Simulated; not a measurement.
Reaction (substitution at a C–C bond): `C[CH2][GaH][CH3]` + `[SiH3][SiH2][TeH]` → `C[Te][SiH2][SiH3]` + `[CH3][GaH][CH3]`

Program: an electronic-structure code. Geometries: PBE0-D4/def2-TZVP. ΔE: electronic, gas phase. CCSD(T)/CBS adds triple-zeta CCSD(T) − MP2 to the extrapolated MP2 energy (def2 sets, frozen cores). Functionals use def2-TZVPP. def2 core potentials past Kr. For Ga, Te outer-core shells are correlated without core-valence functions, which leaves a few kJ/mol of doubt a bond. Scalar relativity is left out up to krypton. Each species was taken in one conformer, which may not be the lowest.

| species | r2SCAN energy (Eh) |
| --- | --- |
| `C[CH2][GaH][CH3]` | -2044.53482 |
| `[SiH3][SiH2][TeH]` | -850.69037 |
| `C[Te][SiH2][SiH3]` | -889.99509 |
| `[CH3][GaH][CH3]` | -2005.23783 |

**Question.** Work out ΔE.

**Answer.** ΔE = (-889.99509) + (-2005.23783) − (-2044.53482) − (-850.69037) = -0.00773 Eh = -4.9 kcal/mol. CCSD(T)/CBS gives -5.4 kcal/mol.

Largest T1 diagnostic among the species: 0.012.

In def2-TZVPP, CCSD(T) changes the Hartree–Fock value by −1.5 kcal/mol (the triples alone add −0.6 kcal/mol) and MP2 changes it by −2.6 kcal/mol.

Wall times of runs on species here (9 to 13 atoms): PBE0-D4/def2-TZVPP single point (4 runs), 1.9 to 4.6 s each; CCSD(T)/def2-TZVPP single point (4 runs), 32 s to 5.2 min each. They ran on 2 to 4 threads of Arm Neoverse V1 (where recorded). Some hosts were shared with other jobs. The program was a development build.
